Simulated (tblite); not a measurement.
Species: C₅H₇O₂S (doublet state).
Atom-mapped SMILES: `[CH2:1][C:2](=[S:3])[CH2:4][C:5](=[O:6])[O:7][CH3:8]` (hydrogens: H9, H10 on C1; H11, H12 on C4; H13, H14, H15 on C8)

A start from a force field or distance geometry was refined with GFN2-xTB geometry optimisation, gas phase in tblite. Values at the start:

```
 coordinate    start
      C1–C2  1.468 Å
      C1–H9  1.085 Å
     C1–H10  1.100 Å
      C2=S3  1.433 Å
      C2–C4  1.494 Å
      C4–C5  1.501 Å
     C4–H11  1.112 Å
      C5=O6  1.263 Å
      C5–O7  1.401 Å
      O7–C8  1.432 Å
     C8–H13  1.111 Å
   C1–C2–S3   119.0°
   C1–C2–C4   123.3°
   C2–C4–C5   106.2°
   S3–C2–C4   117.7°
   C4–C5–O6   119.0°
   C4–C5–O7   120.7°
   C5–O7–C8   116.0°
   O6–C5–O7   120.3°
C1–C2–C4–C5     -59°
C2–C4–C5–O6      -1°
C4–C5–O7–C8     179°
```

Question: How do these coordinates change at the GFN2-xTB level?

Answer: 
```csv
coordinate,GFN2-xTB (Å or °),change
C2=S3,1.720,+0.287
C1–C2,1.342,-0.126
C5–O7,1.332,-0.069
C5=O6,1.201,-0.062
C1–H10,1.076,-0.024
C4–H11,1.089,-0.023
C8–H13,1.091,-0.020
C4–C5,1.520,+0.019
C2–C4,1.509,+0.015
O7–C8,1.423,-0.009
C1–H9,1.077,-0.008
C4–C5–O7,110.7,-10.0
C4–C5–O6,124.6,+5.6
O6–C5–O7,124.6,+4.3
C1–C2–S3,121.4,+2.4
C2–C4–C5,108.5,+2.3
C1–C2–C4,121.8,-1.5
C5–O7–C8,117.1,+1.1
S3–C2–C4,116.7,-1.0
C2–C4–C5–O6,72,+73
C1–C2–C4–C5,-63,-4
C4–C5–O7–C8,178,-1
```

The energy falls by 238.9 kJ/mol over 114 L-BFGS steps, the largest force on an atom goes from 15.71 to 0.008 eV/Å, and the atoms move by 0.612 Å rms after alignment. The bond that changes most is C2=S3 (ends: carbon bonded to 2 C and S; sulfur bonded to C), which lengthens by 0.287 Å. Bonds longer at the end by more than 0.005 Å: 3 of 14; shorter: 11. Among the dihedrals that turn most is H11–C4–C5–O6, from 114° to -167°. Rotational constants go from 4480, 899.4, 836.1 to 3120, 1007, 849.8 MHz.

The run took 0.9 s wall on one thread of an AMD EPYC 7B13, shared host with 128 logical CPUs at a one-minute load of 14.

GFN2-xTB frequencies show an imaginary mode (22i cm⁻¹), so the point is no minimum at that level. 3 starts were optimised and ended at 0.00, 0.03 and 0.61 kcal/mol (GFN2-xTB); the lowest of these is shown.

One conformer stands for the species.

These are computed values.
